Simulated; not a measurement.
Cu I, configuration [Ar] 3d9.5 4s1 4p0.5 (fractional occupations, a model configuration). Calculated with a radial shooting solver on a logarithmic mesh with Libxc functionals: scalar-relativistic Kohn-Sham, PBE, spin-unpolarised, spherical densities, finite nucleus; Fermi nuclear charge, rms radius 3.8823 fm.

Normalised radial functions P(r) = r R(r), r in bohr:

```
   r/bohr * 3s, o 3d (the largest magnitude, 1.31, reaches the edge; | marks zero, & curves that meet)
 0.001725                             o*
 0.001992                             o *
   0.0023                             o *
 0.002657                             o *
 0.003093                             o *
 0.003572                             o  *
 0.004125                             o  *
 0.004764                             o  *
 0.005502                             o   *
 0.006354                             o   *
 0.007397                             o    *
 0.008543                             o    *
 0.009866                             o     *
  0.01139                             o     *
  0.01316                             o      *
   0.0152                             o      *
  0.01769                             o       *
  0.02043                             o       *
   0.0236                             o       *
  0.02725                             o       *
  0.03147                             o       *
  0.03635                             o      *
  0.04198                             o      *
  0.04887                             o    *
  0.05643                             |o *
  0.06518                             |&
  0.07527                           * |o
  0.08693                        *    | o
   0.1004                     *       | o
   0.1169                  *          |  o
    0.135                *            |   o
   0.1559              *              |    o
     0.18               *             |      o
   0.2079                 *           |        o
   0.2401                     *       |          o
   0.2795                            *|            o
   0.3228                             |     *        o
   0.3728                             |            *   o
   0.4306                             |                  o*
   0.4972                             |                   o   *
   0.5743                             |                   o      *
   0.6685                             |                   o      *
   0.7721                             |                  o    *
   0.8917                             |                 o *
     1.03                             |              *o
    1.189                             |          *  o
    1.373                             |      *    o
    1.586                             |   *     o
    1.847                             | *     o
    2.133                             |*    o
    2.463                             *    o
    2.844                             *  o
    3.285                             * o
    3.794                             * o
    4.416                             *o
      5.1                             *o
     5.89                             &
    6.803                             &
    7.856                             &
    9.073                             &
    10.56                             &
     12.2                             &
    14.09                             &
    16.27                             &
```

3s: eigenvalue -118.30 eV, 2 radial nodes at r = 0.0677, 0.288 bohr, <r> = 0.711 bohr, 90 % of the charge inside 1.07 bohr. 3d: eigenvalue -8.230 eV, 0 radial nodes, <r> = 0.992 bohr, 90 % of the charge inside 1.78 bohr.

Cost: the calculation behind this needed 0.09 s (wall time) on one thread (processor not recorded).
